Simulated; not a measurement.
Removal energies from the bohrium ion Bh13+, [Hg] 5f13 6p1, by Delta-SCF beside the eigenvalue of the level emptied. Method: scalar-relativistic Kohn-Sham, PBEsol, spin-polarised, spherical densities, finite nucleus; Fermi nuclear charge, rms radius of each element as measured or else 0.836 A^(1/3) + 0.57 fm; computed with a radial shooting solver on a logarithmic mesh with Libxc functionals. Open shells are filled with parallel spins first.

removed from          final configuration  Delta-SCF (eV)  -eigenvalue (eV)
6p                              [Hg] 5f13          248.45            239.40
5f                          [Hg] 5f12 6p1          261.07            248.00
6s            [Xe] 4f14 5d10 5f13 6s1 6p1          312.37            301.95
5d             [Xe] 4f14 5d9 5f13 6s2 6p1          435.95            421.75

Cost: 5 timed runs behind this took 0.25 to 0.26 s of wall time each (median 0.25 s), on one thread (processor not recorded).
